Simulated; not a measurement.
Reactions of ClFGe, SMILES `[F][Ge][Cl]`.

Computed with an electronic-structure code on PBE0-D4/def2-TZVP structures; ΔE is electronic, products minus reactants. CCSD(T)/CBS adds triple-zeta CCSD(T) − MP2 to the extrapolated MP2 energy (def2 sets, frozen cores). This one scheme is used for every species. DFT in def2-TZVPP. Elements past krypton have def2 core potentials. For Ge, Hf, I outer-core shells are correlated without core-valence functions, which leaves a few kJ/mol of doubt a bond. Scalar relativity is left out up to krypton. One conformer a species, not always the lowest.

| reaction | CCSD(T)/CBS(def2) (kJ/mol) |
| --- | --- |
| `[F][Ge][Cl]` + `CN(C)BN` → `C[N](C)[Ge][F]` + `NBCl` | 42 |
| `[F][Ge][Cl]` + `C[N](C)[Hf]([F])([Cl])[I]` → `C[N](C)[Ge][Cl]` + `[F][Hf]([F])([Cl])[I]` | ? |
| `[F][Ge][Cl]` + `CB(O)O` → `[OH][Ge][Cl]` + `CB(O)F` | -13 |
| `[F][Ge][Cl]` + `O[SiH3]` → `[SiH3][O][Ge][Cl]` + H–F | 2 |
| `[F][Ge][Cl]` + `CC(C)[O][Ge][O]C(C)C` → `CC(C)[O][Ge][Cl]` + `CC(C)[O][Ge][F]` | -4 |
| `[F][Ge][Cl]` + `[OH][GeH]([OH])[O][SiH3]` → `[SiH3][O][Ge][Cl]` + `[OH][GeH]([OH])[F]` | -8 |
| `[F][Ge][Cl]` + H₂S → `[F][Ge][SH]` + HCl | 27 |
| `[F][Ge][Cl]` + `C=CCO[SiH3]` → `[F][Ge][O][SiH3]` + `C=CCCl` | ? |
| `[F][Ge][Cl]` + `CC(C)(C)O` → `CC(C)(C)[O][Ge][Cl]` + H–F | 15 |
| `[F][Ge][Cl]` + CH₃OH → `C[O][Ge][F]` + HCl | ? |

Q: Fill in the missing values. (An estimate is asked.)

A: The calculation gave: `[F][Ge][Cl]` + `C[N](C)[Hf]([F])([Cl])[I]` → `C[N](C)[Ge][Cl]` + `[F][Hf]([F])([Cl])[I]`: -59.7 kJ/mol; `[F][Ge][Cl]` + `C=CCO[SiH3]` → `[F][Ge][O][SiH3]` + `C=CCCl`: -16.8 kJ/mol; `[F][Ge][Cl]` + CH₃OH → `C[O][Ge][F]` + HCl: +20.0 kJ/mol.

Largest T1 diagnostic: 0.015, for `C[O][Ge][F]`.

Wall times of runs on species here (2 to 23 atoms): PBE0-D4/def2-TZVPP single point (28 runs), 0.15 to 12 s each on 2 to 4 threads, plus one NVIDIA H100 GPU for 5 of the runs; PBE0-D4/def2-TZVP vibrational analysis (23 runs), 1.2 s to 8.3 min each on 2 to 4 threads, plus one NVIDIA H100 GPU for 2 of the runs. They ran on various AMD EPYC, Arm Neoverse and Intel Xeon processors (where recorded). Some hosts and some GPUs were shared with other jobs. The program was a development build.
